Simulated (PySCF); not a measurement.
**Induced dipoles and field energies**

Compound: trans-Zr(py)2F4, C₁₀H₁₀F₄N₂Zr (singlet state).
Structure used (PBE0-D3(BJ)/def2-SVP), in Å, numbered top down from 1:
```xyz
27
C10H10F4N2Zr angstrom
Zr     0.1009   -0.0767    0.0015
N      0.0347   -0.0118    2.3500
C      0.9753    0.6318    3.0482
C      0.9605    0.6717    4.4373
C     -0.0729    0.0256    5.1114
C     -1.0533   -0.6369    4.3765
C     -0.9619   -0.6327    2.9899
H      1.7614    1.1223    2.4674
H      1.7464    1.2042    4.9750
H     -0.1144    0.0392    6.2031
H     -1.8814   -1.1524    4.8654
H     -1.7027   -1.1316    2.3588
N      0.0187   -0.0323   -2.3491
C     -0.6155    0.9706   -2.9653
C     -0.6865    1.0542   -4.3508
C     -0.0765    0.0589   -5.1105
C      0.5837   -0.9816   -4.4610
C      0.6098   -0.9892   -3.0717
H     -1.0686    1.7254   -2.3164
H     -1.2107    1.8885   -4.8192
H     -0.1137    0.0943   -6.2019
H      1.0767   -1.7793   -5.0186
H      1.1160   -1.7799   -2.5103
F      2.0138    0.1811   -0.3198
F     -1.8243   -0.3786   -0.2045
F     -0.1644    1.8534    0.2105
F      0.3964   -1.9839    0.3248
```

Level: CAM-B3LYP/def2-SVPD (PySCF); nuclei fixed, core orbitals frozen in the response. Permanent dipole (-0.446, 0.334, -0.015) D (1 au = 2.5417 D). Static polarisability (au):

```
x   136.09   0.19  -0.47
y     0.19 137.08   0.68
z    -0.47   0.68 213.34
```

Only the terms in μ and α are kept: μ(F) = μ + αF and ΔE = −μ·F − ½ F·αF.

Problem. A field of 0.002 au (0.103 V/Å) is applied along each axis in both senses. Find the induced dipole, the size of the total dipole and the two energy terms.

Solution. 
```tsv
field along	induced x (D)	induced y (D)	induced z (D)	total size (D)	−μ·F (kJ/mol)	−½F·αF (kJ/mol)
+x	0.692	0.001	-0.002	0.416	+0.921	-0.715
−x	-0.692	-0.001	0.002	1.186	-0.921	-0.715
+y	0.001	0.697	0.003	1.123	-0.690	-0.720
−y	-0.001	-0.697	-0.003	0.576	+0.690	-0.720
+z	-0.002	0.003	1.085	1.208	+0.031	-1.120
−z	0.002	-0.003	-1.085	1.231	-0.031	-1.120
```

Problem. For the field (-0.0010, -0.0002, -0.0018) au, what is the induced dipole, and what angle does it make with the field?

Solution. αF = (-0.344, -0.073, -0.975) D, at 9.7° to the field. The polarisability along this direction, F·αF/F², is 194.32 au, against a mean of 162.17 au.

Problem. At what field along the permanent dipole would the induced dipole along it equal the permanent one, in this linear picture?

Solution. The polarisability along the dipole is 136.28 au, so F = 0.2193 au / 136.28 au = 0.0016 au = 0.08 V/Å; higher-order terms are ignored.

Problem. What field makes μF equal to kT at 298 K?

Solution. kT = 0.9437 × 10⁻³ Eh, so F = 0.0043 au = 22.1 MV/cm.

Problem. Induction energy −ᾱe²/2R⁴ of a unit charge at 10 Å, the molecule taken as a point?

Solution. R = 18.90 bohr, so the energy is −162.2/(2 × 18.90⁴) Eh = -1.67 kJ/mol. The charge–dipole term at its most favourable orientation, −μe/R², is -1.61 kJ/mol.

Isolated species at its PBE0-D3(BJ)/def2-SVP geometry, gas phase. Atoms past krypton carry effective core potentials; spin–orbit coupling is left out.

These values come from a run that also computed excited states. Hardware: an AMD EPYC 9R45 with 2 threads, shared host. Cost: 3.6 min wall, 7.9 min CPU (with the writing of density and orbital grids), 4.6 GiB resident at most.
